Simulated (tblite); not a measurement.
Record of a relaxation.

C6H10GeS2.
SMILES with atom numbers: `[CH3:1][C:2](=[S:3])[C@H:4]([SH:5])[C:6]#[C:7][CH2:8][GeH3:9]` (hydrogens: H10, H11, H12 on C1; H13 on C4; H14 on S5; H15, H16 on C8; H17, H18, H19 on Ge9)

Computed with GFN2-xTB (tblite), gas phase: L-BFGS steps from a force-field or distance-geometry start until the largest atomic force falls under 0.01 eV/Å. 9 of its 246 geometries are shown.

Step 0: E = -712.6055 eV, largest atomic force 15.219 eV/Å
```
atom  x, y, z in Å  |  force x, y, z in eV/Å
C1     -2.979   -0.601   -0.553   -1.145  -1.613   0.109
C2     -2.337    0.698   -0.238    2.955 -10.016   5.507
S3     -2.725    1.858   -0.977   -4.897  11.677  -8.443
C4     -1.300    0.888    0.795    0.602  -1.260   1.594
S5     -0.711    2.611    0.819    0.361   1.302   0.508
C6     -0.117    0.063    0.539    1.443  -1.098  -0.104
C7      0.883   -0.601    0.304   -0.978   0.574   0.283
C8      2.104   -1.396    0.046   -1.649  -0.125  -0.034
Ge9     3.713   -0.385    0.415    1.023   0.995   0.606
H10    -3.680   -0.920    0.273    0.867   0.174  -0.584
H11    -2.273   -1.419   -0.769   -0.127   0.285   0.379
H12    -3.636   -0.503   -1.459    0.658   0.129   0.752
H13    -1.765    0.635    1.790    0.580   0.112  -0.438
H14    -1.840    3.436    0.670    0.756  -1.064   0.280
H15     2.114   -2.305    0.675   -0.206   0.371  -0.064
H16     2.064   -1.751   -0.993    0.069   0.145   0.118
H17     4.776   -1.390    0.917   -0.278   0.449  -0.312
H18     3.490    0.656    1.561    0.090  -0.613  -0.586
H19     4.209    0.436   -0.791   -0.124  -0.424   0.429
```

Step 31: E = -714.5190 eV, largest atomic force 0.129 eV/Å
```
atom  x, y, z in Å  |  force x, y, z in eV/Å
C1     -2.890   -0.587   -0.513   -0.043  -0.078  -0.029
C2     -2.347    0.788   -0.335    0.014  -0.043   0.009
S3     -2.916    2.038   -1.192    0.000   0.105  -0.027
C4     -1.303    0.888    0.740    0.048   0.084   0.085
S5     -0.662    2.588    1.108   -0.009   0.012  -0.027
C6     -0.165    0.037    0.454   -0.032  -0.022   0.030
C7      0.819   -0.616    0.239    0.043   0.004  -0.013
C8      2.012   -1.400    0.052    0.028  -0.004   0.008
Ge9     3.662   -0.354    0.449   -0.004  -0.024  -0.021
H10    -3.471   -0.868    0.366   -0.003  -0.015   0.058
H11    -2.087   -1.314   -0.621    0.062  -0.013   0.013
H12    -3.543   -0.635   -1.378   -0.033   0.037  -0.090
H13    -1.771    0.555    1.676    0.028  -0.055   0.050
H14    -1.715    3.225    0.593    0.002  -0.038  -0.065
H15     1.981   -2.270    0.715   -0.029   0.010   0.020
H16     2.071   -1.769   -0.975   -0.048   0.028   0.001
H17     4.755   -1.314    0.814    0.006   0.027  -0.037
H18     3.466    0.592    1.583   -0.025  -0.012   0.006
H19     4.096    0.423   -0.753   -0.003  -0.003   0.029
```

Step 61: E = -714.5739 eV, largest atomic force 0.098 eV/Å
```
atom  x, y, z in Å  |  force x, y, z in eV/Å
C1     -2.832   -0.612   -0.523    0.005   0.018   0.022
C2     -2.348    0.774   -0.269   -0.032   0.019  -0.001
S3     -2.860    2.020   -1.172    0.025   0.022  -0.023
C4     -1.365    0.895    0.868    0.012  -0.086  -0.042
S5     -0.798    2.606    1.258   -0.058   0.068  -0.041
C6     -0.214    0.057    0.592    0.038  -0.009  -0.012
C7      0.769   -0.582    0.333    0.038   0.019  -0.021
C8      1.947   -1.369    0.069   -0.027  -0.020   0.005
Ge9     3.617   -0.341    0.423   -0.082  -0.008  -0.006
H10    -3.422   -0.957    0.327   -0.015  -0.024   0.003
H11    -1.986   -1.290   -0.633    0.004  -0.025   0.006
H12    -3.446   -0.645   -1.419   -0.003   0.019   0.018
H13    -1.849    0.539    1.788    0.003   0.019  -0.004
H14    -1.263    3.126    0.113    0.044  -0.044   0.067
H15     1.930   -2.260    0.703    0.020   0.014   0.015
H16     1.936   -1.702   -0.972    0.017   0.013   0.006
H17     4.771   -1.280    0.562    0.017  -0.045   0.004
H18     3.478    0.446    1.679    0.021   0.011   0.008
H19     3.924    0.586   -0.705   -0.026   0.040  -0.003
```

Step 92: E = -714.6020 eV, largest atomic force 0.037 eV/Å
```
atom  x, y, z in Å  |  force x, y, z in eV/Å
C1     -2.915   -0.641   -0.500   -0.003   0.002   0.005
C2     -2.350    0.727   -0.324   -0.020   0.016  -0.006
S3     -2.652    1.921   -1.376    0.029  -0.020   0.012
C4     -1.437    0.878    0.868   -0.004  -0.021  -0.017
S5     -1.008    2.616    1.299    0.004  -0.023   0.010
C6     -0.242    0.096    0.625    0.007  -0.001   0.001
C7      0.752   -0.525    0.364   -0.009  -0.003   0.029
C8      1.930   -1.313    0.112   -0.015  -0.005   0.000
Ge9     3.604   -0.287    0.412   -0.008   0.025  -0.010
H10    -3.492   -0.937    0.377   -0.008   0.026   0.014
H11    -2.104   -1.361   -0.612    0.002  -0.007   0.000
H12    -3.554   -0.680   -1.378    0.001   0.013  -0.011
H13    -1.942    0.503    1.767    0.013   0.008  -0.001
H14    -0.558    2.944    0.092   -0.012  -0.004  -0.018
H15     1.925   -2.186    0.771    0.005  -0.006  -0.003
H16     1.906   -1.672   -0.920    0.026  -0.004  -0.006
H17     4.779   -1.192    0.198   -0.021   0.025   0.017
H18     3.650    0.267    1.797    0.009  -0.026  -0.011
H19     3.699    0.851   -0.549    0.005   0.006  -0.007
```

Step 122: E = -714.6282 eV, largest atomic force 0.036 eV/Å
```
atom  x, y, z in Å  |  force x, y, z in eV/Å
C1     -3.150   -0.514   -0.451   -0.002   0.020  -0.007
C2     -2.230    0.655   -0.392    0.008  -0.003  -0.004
S3     -2.068    1.685   -1.634   -0.012  -0.007   0.004
C4     -1.391    0.738    0.856   -0.007   0.023   0.004
S5     -0.910    2.453    1.340   -0.032   0.017  -0.002
C6     -0.205   -0.054    0.612    0.010  -0.014  -0.012
C7      0.808   -0.642    0.348   -0.005  -0.008   0.014
C8      2.036   -1.348    0.104    0.021  -0.009   0.002
Ge9     3.604   -0.168    0.424   -0.031   0.004   0.005
H10    -3.822   -0.511    0.408   -0.016   0.003  -0.003
H11    -2.572   -1.439   -0.411    0.002   0.005   0.014
H12    -3.732   -0.497   -1.368    0.002  -0.007  -0.009
H13    -1.936    0.348    1.721    0.003   0.004   0.008
H14    -0.634    2.837    0.093    0.006  -0.012   0.011
H15     2.098   -2.215    0.768    0.008  -0.005  -0.007
H16     2.049   -1.712   -0.927    0.014   0.017  -0.006
H17     4.857   -0.918    0.104    0.031  -0.003  -0.007
H18     3.650    0.254    1.855    0.001   0.000  -0.004
H19     3.540    1.057   -0.425   -0.002  -0.024  -0.004
```

Step 153: E = -714.6361 eV, largest atomic force 0.038 eV/Å
```
atom  x, y, z in Å  |  force x, y, z in eV/Å
C1     -3.315   -0.416   -0.431   -0.001   0.007   0.017
C2     -2.192    0.558   -0.431   -0.006  -0.010  -0.009
S3     -1.811    1.435   -1.742   -0.005   0.003  -0.013
C4     -1.386    0.625    0.840   -0.006   0.000  -0.004
S5     -0.984    2.358    1.346   -0.015  -0.019   0.028
C6     -0.171   -0.128    0.621   -0.008   0.006   0.024
C7      0.862   -0.685    0.363    0.001   0.011   0.011
C8      2.116   -1.337    0.097   -0.007   0.002  -0.003
Ge9     3.635   -0.101    0.433    0.002   0.003  -0.001
H10    -4.060   -0.115    0.308    0.005  -0.011  -0.016
H11    -2.955   -1.408   -0.149    0.001   0.031   0.001
H12    -3.781   -0.465   -1.411   -0.008  -0.004   0.002
H13    -1.951    0.222    1.686    0.022  -0.022   0.002
H14    -0.476    2.694    0.164    0.016   0.018  -0.030
H15     2.214   -2.226    0.726    0.008   0.003  -0.003
H16     2.138   -1.657   -0.949    0.007  -0.011  -0.004
H17     4.919   -0.757    0.028   -0.004  -0.003   0.002
H18     3.721    0.257    1.879   -0.010   0.001  -0.002
H19     3.467    1.155   -0.355    0.008  -0.005   0.000
```

Step 184: E = -714.6421 eV, largest atomic force 0.099 eV/Å
```
atom  x, y, z in Å  |  force x, y, z in eV/Å
C1     -3.504   -0.270   -0.398   -0.005   0.003  -0.099
C2     -2.208    0.453   -0.467    0.079  -0.037   0.042
S3     -1.702    1.190   -1.822    0.017  -0.013  -0.023
C4     -1.376    0.455    0.788   -0.002  -0.009   0.060
S5     -1.160    2.196    1.400    0.010   0.006   0.004
C6     -0.096   -0.176    0.570    0.032  -0.010  -0.080
C7      0.965   -0.679    0.318   -0.074   0.036   0.002
C8      2.240   -1.298    0.064   -0.049  -0.012   0.007
Ge9     3.741   -0.059    0.448    0.028  -0.011  -0.037
H10    -4.186    0.273    0.257   -0.028   0.014   0.042
H11    -3.370   -1.269    0.015    0.029  -0.024   0.046
H12    -3.949   -0.348   -1.387   -0.025   0.039   0.012
H13    -1.899   -0.032    1.615   -0.059  -0.049  -0.001
H14    -0.540    2.617    0.302    0.022   0.037  -0.029
H15     2.335   -2.191    0.686    0.022  -0.025   0.020
H16     2.285   -1.613   -0.983    0.009   0.023   0.016
H17     5.036   -0.789    0.255   -0.016   0.032   0.013
H18     3.675    0.449    1.851    0.001  -0.005  -0.028
H19     3.705    1.103   -0.489    0.009   0.006   0.032
```

Step 214: E = -714.6930 eV, largest atomic force 0.163 eV/Å
```
atom  x, y, z in Å  |  force x, y, z in eV/Å
C1     -3.679    0.177   -0.321   -0.031  -0.019   0.052
C2     -2.213    0.144   -0.547    0.062  -0.024   0.149
S3     -1.556    0.221   -2.029    0.065   0.012  -0.045
C4     -1.383    0.059    0.698    0.041  -0.009   0.011
S5     -1.360    1.782    1.424   -0.006   0.004   0.024
C6     -0.040   -0.415    0.498   -0.055  -0.034  -0.026
C7      1.078   -0.787    0.269    0.080   0.016  -0.039
C8      2.416   -1.259    0.029    0.038   0.003   0.034
Ge9     3.799    0.097    0.476   -0.043   0.052  -0.013
H10    -3.925    0.859    0.493   -0.026   0.013  -0.018
H11    -4.022   -0.818   -0.031   -0.018   0.005  -0.026
H12    -4.187    0.477   -1.229   -0.134   0.024  -0.077
H13    -1.902   -0.522    1.469    0.052   0.016  -0.022
H14    -0.650    2.324    0.440    0.022   0.012  -0.030
H15     2.591   -2.155    0.628    0.015  -0.041   0.036
H16     2.525   -1.535   -1.023   -0.039   0.001  -0.027
H17     5.154   -0.544    0.500   -0.039   0.018  -0.025
H18     3.539    0.703    1.817    0.007  -0.008  -0.001
H19     3.808    1.202   -0.535    0.009  -0.039   0.044
```

Step 245: E = -714.7055 eV, largest atomic force 0.008 eV/Å
```
atom  x, y, z in Å  |  force x, y, z in eV/Å
C1     -3.674    0.202   -0.331    0.004  -0.001  -0.004
C2     -2.202    0.132   -0.540   -0.001  -0.001   0.001
S3     -1.530    0.191   -2.018   -0.001   0.003  -0.003
C4     -1.367    0.039    0.699   -0.001   0.000   0.001
S5     -1.266    1.780    1.379   -0.004   0.001   0.005
C6     -0.043   -0.482    0.493    0.007  -0.003   0.001
C7      1.080   -0.852    0.282   -0.003  -0.002   0.002
C8      2.427   -1.300    0.053    0.000  -0.002   0.000
Ge9     3.727    0.138    0.481    0.002   0.002   0.001
H10    -3.915    0.933    0.442   -0.001   0.002   0.000
H11    -4.039   -0.769    0.008   -0.002  -0.002   0.000
H12    -4.180    0.464   -1.256    0.002   0.002   0.004
H13    -1.891   -0.505    1.492   -0.004   0.000   0.000
H14    -0.529    2.259    0.379    0.001   0.001  -0.006
H15     2.635   -2.179    0.670    0.001   0.004   0.001
H16     2.539   -1.589   -0.995    0.000  -0.001  -0.002
H17     5.124   -0.350    0.257   -0.001   0.001  -0.003
H18     3.596    0.562    1.907   -0.001   0.001   0.000
H19     3.496    1.335   -0.380    0.002  -0.003   0.002
```

Task: Summarise the path.

Result: The energy falls by 202.62 kJ/mol from step 0 to step 245; nine tenths of that is first reached at step 17. It rises by more than 0.2 meV at steps 76 and 201. The largest force goes from 15.219 to 0.008 eV/Å. Among the bonds C2=S3 changes most, from 1.429 to 1.626 Å; the atoms move by 1.188 Å rms after alignment.

Task: Follow the three bonds and two angles with the largest change from start to end.

Result: 
```csv
step,E above end (kJ/mol),largest force (eV/Å),C2=S3 (Å),S5–H14 (Å),Ge9–H18 (Å),C4–S5–H14 (°),C1–C2–C4 (°)
0,202.62,15.219,1.429,1.406,1.564,107.1,124.4
11,24.26,0.393,1.629,1.332,1.495,94.9,119.6
21,19.37,0.092,1.619,1.334,1.491,94.3,114.6
32,17.79,0.127,1.620,1.335,1.491,94.9,113.6
43,15.66,0.095,1.623,1.340,1.491,93.2,114.1
53,13.88,0.117,1.623,1.343,1.490,93.4,114.2
64,12.43,0.063,1.621,1.336,1.490,94.2,114.2
75,11.39,0.120,1.622,1.329,1.494,94.4,114.5
85,10.24,0.066,1.619,1.329,1.491,96.0,114.6
96,9.84,0.044,1.618,1.329,1.490,95.7,114.5
107,9.18,0.153,1.618,1.325,1.485,95.3,114.7
117,7.65,0.101,1.622,1.334,1.488,93.9,114.7
128,7.29,0.045,1.622,1.333,1.493,94.6,115.1
138,7.07,0.023,1.622,1.332,1.493,94.5,115.1
149,6.80,0.041,1.622,1.331,1.492,94.4,115.5
160,6.61,0.015,1.623,1.331,1.492,94.5,115.6
170,6.56,0.015,1.623,1.331,1.492,94.6,115.7
181,6.33,0.053,1.624,1.332,1.492,94.4,116.1
192,5.23,0.112,1.626,1.334,1.493,95.0,115.7
202,3.74,0.114,1.625,1.332,1.493,95.0,115.8
213,1.35,0.172,1.625,1.330,1.492,95.7,114.9
224,0.25,0.026,1.626,1.332,1.493,95.5,116.1
234,0.14,0.032,1.625,1.331,1.494,95.3,116.1
245,0.00,0.008,1.626,1.331,1.493,95.3,116.0
```

What follows is the cost of the whole relaxation. Time: 2.6 s of wall time. Hardware: one thread of an Arm Neoverse V1, no GPU, shared host with 32 logical CPUs at a one-minute load of 17.
